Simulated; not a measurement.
Input:

Input:
```yaml
crystal:
  periodic: [false, false, false]
  atoms:
    - {symbol: F, position_ang: [2.27473807, -0.27201736, -0.01841880]}
    - {symbol: B, position_ang: [1.06402718, -0.12723833, -0.00861554]}
    - {symbol: B, position_ang: [-0.68855888, 0.08233914, 0.00557533]}
    - {symbol: F, position_ang: [-1.10369992, 1.29599113, 0.10199446]}
    - {symbol: F, position_ang: [-1.37963165, -0.99902978, -0.08188666]}
basis:
  gaussian:
    orbitals: 6-31G*
hamiltonian:
  xc: {name: PBE0}
total_charge: 1
```

Which total energy does the run end on?

-348.67052 Eh (PBE0/6-31G*).
